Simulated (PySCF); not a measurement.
All of these have the formula C3H10Si2. Method: PySCF, TDDFT CAM-B3LYP/def2-SVPD, vertical, gas phase, core orbitals frozen in the response. Geometries: GFN2-xTB; one conformer of each isolated species. Triplets are in the Tamm–Dancoff approximation.

A. `[SiH]1(C)C[SiH2]C1`
B. `CC1[SiH2]C[SiH2]1`
C. `C=CC([SiH3])[SiH3]`
D. `C[SiH2]/C=C\[SiH3]`

Lowest singlet levels (six at most, fewer where fewer were computed) with oscillator strengths:

1. 186 nm (f 0.001); 171 nm (f 0.008); 168 nm (f 0.001); 167 nm (f 0.000); 162 nm (f 0.003); 162 nm (f 0.278); T1 6.42 eV
2. 198 nm (f 0.006); 179 nm (f 0.004); 178 nm (f 0.000); 173 nm (f 0.134); 169 nm (f 0.004); 168 nm (f 0.017); T1 5.97 eV
3. 216 nm (f 0.006); 193 nm (f 0.337); 170 nm (f 0.012); 165 nm (f 0.001); 159 nm (f 0.004); 159 nm (f 0.004); T1 3.99 eV
4. 188 nm (f 0.377); 186 nm (f 0.000); 170 nm (f 0.029); 167 nm (f 0.053); 164 nm (f 0.088); 163 nm (f 0.039); T1 4.22 eV

Question: Which spectrum belongs to which structure?

Answer: 1 = A, 2 = B, 3 = D, 4 = C.
- A: S1 at 6.66 eV, HOMO→LUMO (94%); Löwdin shares by element: HOMO carbon 38% or more, silicon 31% (atoms not listed hold the other 31%); LUMO silicon 33%, carbon 24% or more (atoms not listed hold the other 43%); HOMO -8.96 and LUMO 1.02 eV; point group Cs, 1 of its 6 listed states under f = 0.0005.
- B: S1 at 6.26 eV, HOMO→LUMO (91%); Löwdin shares by element: HOMO carbon 44% or more, silicon 30% (atoms not listed hold the other 26%); LUMO silicon 33%, carbon 21% or more (atoms not listed hold the other 46%); HOMO -8.83 and LUMO 0.70 eV; point group Cs, 1 of its 6 listed states under f = 0.0005.
- C: S1 at 6.58 eV, HOMO→LUMO (94%); Löwdin shares by element: HOMO carbon 74%, silicon 6% or more (atoms not listed hold the other 19%); LUMO carbon 51% or more, silicon 16% (atoms not listed hold the other 33%); HOMO -8.39 and LUMO 0.99 eV; point group Cs, 1 of its 6 listed states under f = 0.0005.
- D: S1 at 5.74 eV, HOMO-1→LUMO (90%); Löwdin shares by element: HOMO carbon 72%, silicon 6% or more (atoms not listed hold the other 21%); LUMO carbon 55% or more, silicon 22% (atoms not listed hold the other 23%); HOMO -9.13 and LUMO 0.10 eV.
A and C have S1 within 0.08 eV of each other; their strongest listed levels stand at 7.68 eV (f 0.278) and 6.58 eV (f 0.377).

Cost: 4 timed runs behind this (TDDFT CAM-B3LYP/def2-SVPD; inputs of 15 atoms) took 16 to 32 s of wall time each, on one thread (processor not recorded).
